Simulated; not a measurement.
Species: the mercury ion Hg4+. Configuration: [Xe] 4f14 5d8. All-electron calculation, Dirac Kohn-Sham, PBE, spin-unpolarised, spherical densities, point nucleus; open shells are shared between the two j in proportion to 2j + 1. Program: a radial shooting solver on a logarithmic mesh with Libxc functionals.

Spin-orbit splittings of the eigenvalues, e(l+1/2) - e(l-1/2), with zeta = 2 splitting/(2l+1) and mean radii in bohr:

shell  occ.  splitting (eV)  zeta (eV)  <r> j=l-1/2  <r> j=l+1/2
2p        6            1948       1299      0.05692      0.06560
3p        6           431.5      287.7       0.1704       0.1863
3d       10           92.44      36.98       0.1621       0.1670
4p        6           104.2      69.47       0.4011       0.4353
4d       10           19.43      7.771       0.4424       0.4535
4f       14           4.199      1.200       0.4787       0.4853
5p        6           18.68      12.46       0.9634        1.053
5d        8           2.224     0.8896        1.317        1.355

Time and hardware: the run behind this took 0.09 s on one thread (processor not recorded).
